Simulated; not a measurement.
A nudged elastic band was laid between two geometries of C4H8OSi (14 atoms, charge 0, multiplicity 1).

Method: RKS PBE0-D4/def2-SVP.

```
movable images  : 5
climbing image  : yes
spring          : 5.0 eV/Å²
optimiser       : quadratic models (default)
start path      : through a guess of the saddle point
force threshold : 0.05 eV/Å
iteration limit : 60
end points      : relaxed
```

Initial state:

```xyz
14
Properties=species:S:1:pos:R:3
C -0.427 -2.727 1.349
O -0.425 -1.340 1.150
C 0.012 -0.940 -0.069
C 0.554 0.237 -0.300
C 1.013 1.433 -0.578
Si -0.123 2.868 -0.993
H -0.899 -2.916 2.322
H -1.007 -3.251 0.566
H 0.597 -3.142 1.364
H -0.133 -1.647 -0.900
H 2.101 1.604 -0.557
H 0.224 3.431 -2.336
H -1.537 2.395 -0.999
H 0.037 3.966 0.011
```

Final state:

```xyz
14
Properties=species:S:1:pos:R:3
C -0.356 -1.851 1.423
O -0.461 -2.324 0.108
C -0.032 -1.485 -0.858
C 0.494 -0.286 -0.699
C 0.964 0.935 -0.588
Si -0.155 2.442 -0.591
H -0.744 -2.639 2.082
H 0.693 -1.634 1.689
H -0.947 -0.929 1.567
H -0.153 -1.913 -1.858
H 2.051 1.082 -0.485
H 0.227 3.378 -1.694
H -1.571 2.005 -0.768
H -0.022 3.189 0.700
```

Which bonds break or form, and what moves?

No bond is made or broken. The dihedral C1–O2–C3–C4 goes from -154 to 1°.

What energy profile does the band end with?

It converged. The highest image is number 3 of 0 to 6, 0.096 eV above the first end and 0.253 eV above the last; the last end lies 0.157 eV below the first. A vibrational analysis at the climbing image gives one clearly imaginary mode, 94i cm⁻¹: a first-order saddle point.

| image | path coordinate (Å) | energy (eV) | dihedral C1–O2–C3–C4 (°) |
| --- | --- | --- | --- |
| 0 | 0.00 | 0.000 | -154 |
| 1 | 1.00 | 0.018 | -134 |
| 2 | 1.99 | 0.066 | -110 |
| 3 | 2.99 | 0.096 | -81 |
| 4 | 4.18 | 0.013 | -38 |
| 5 | 5.36 | -0.117 | -10 |
| 6 | 6.53 | -0.157 | 1 |

What is the geometry of the highest image?


```xyz
14
Properties=species:S:1:pos:R:3
C -0.193 -2.361 1.471
O -0.997 -1.731 0.505
C -0.321 -1.186 -0.549
C 0.273 -0.013 -0.505
C 0.834 1.171 -0.492
Si -0.119 2.736 -0.904
H -0.866 -2.762 2.241
H 0.392 -3.194 1.039
H 0.508 -1.651 1.944
H -0.312 -1.778 -1.476
H 1.895 1.249 -0.211
H 0.676 3.579 -1.849
H -1.426 2.373 -1.522
H -0.357 3.539 0.336
```

What are the harmonic wavenumbers there?

94i, 82, 92, 151, 179, 221, 401, 430, 565, 636, 670, 768, 793, 878, 918, 936, 950, 983, 1089, 1173, 1191, 1215, 1280, 1411, 1460, 1472, 1486, 2074, 2225, 2228, 2255, 3014, 3095, 3132, 3142, 3169 cm⁻¹.

The run took 10 min on 2 threads of Arm Neoverse V1 (shared host), peak memory 0.34 GiB.
